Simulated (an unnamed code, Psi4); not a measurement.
Approach curve of the dimer BeF2 ··· C2H4 (SMILES [F][Be][F] and C=C). Monomers: optimised at B3LYP-D3(BJ) (def2-TZVP), held rigid. Orientation: lowest of the rigid-body minima from ten starts at GFN2-xTB. Only R, the distance of the centres of mass, is varied, so the lowest point isn't the relaxed dimer.

Computed with: PBE/def2-TZVP, counterpoise-corrected (Psi4); PBE-D3(BJ)/def2-TZVP, counterpoise-corrected (Psi4); wB97X-D/def2-TZVP, counterpoise-corrected (Psi4); CCSD(T)/aug-cc-pVDZ = CCSD(T) on RHF/aug-cc-pVDZ, frozen core, counterpoise-corrected run with the unnamed code.

Interaction energies in kcal/mol; the last columns give the difference from CCSD(T):

```csv
R / Å,PBE/def2-TZVP,PBE-D3(BJ)/def2-TZVP,wB97X-D/def2-TZVP,CCSD(T)/aug-cc-pVDZ,PBE/def2-TZVP − CCSD(T)/aug-cc-pVDZ,PBE-D3(BJ)/def2-TZVP − CCSD(T)/aug-cc-pVDZ,wB97X-D/def2-TZVP − CCSD(T)/aug-cc-pVDZ
2.21,3.48,1.68,2.77,4.90,-1.42,-3.21,-2.12
2.44,-1.06,-2.82,-2.23,-0.36,-0.70,-2.46,-1.87
2.64,-2.56,-4.19,-3.91,-2.21,-0.35,-1.98,-1.70
2.81,-2.92,-4.40,-4.29,-2.75,-0.17,-1.65,-1.54
3.01,-2.81,-4.11,-4.10,-2.78,-0.02,-1.33,-1.32
3.31,-2.26,-3.28,-3.28,-2.35,0.09,-0.94,-0.93
3.61,-1.68,-2.45,-2.38,-1.81,0.13,-0.65,-0.57
4.13,-0.95,-1.40,-1.28,-1.06,0.10,-0.34,-0.22
4.86,-0.42,-0.62,-0.57,-0.49,0.07,-0.13,-0.09
5.80,-0.16,-0.23,-0.22,-0.20,0.04,-0.03,-0.03
7.13,-0.05,-0.07,-0.08,-0.07,0.02,0.00,-0.01
```

PBE/def2-TZVP is furthest from CCSD(T)/aug-cc-pVDZ at 2.21 (-1.42 kcal/mol, below); its mean absolute difference over the points is 0.28 kcal/mol.

PBE-D3(BJ)/def2-TZVP is furthest from CCSD(T)/aug-cc-pVDZ at 2.21 (-3.21 kcal/mol, below); its mean absolute difference over the points is 1.16 kcal/mol.

wB97X-D/def2-TZVP is furthest from CCSD(T)/aug-cc-pVDZ at 2.21 (-2.12 kcal/mol, below); its mean absolute difference over the points is 0.95 kcal/mol.
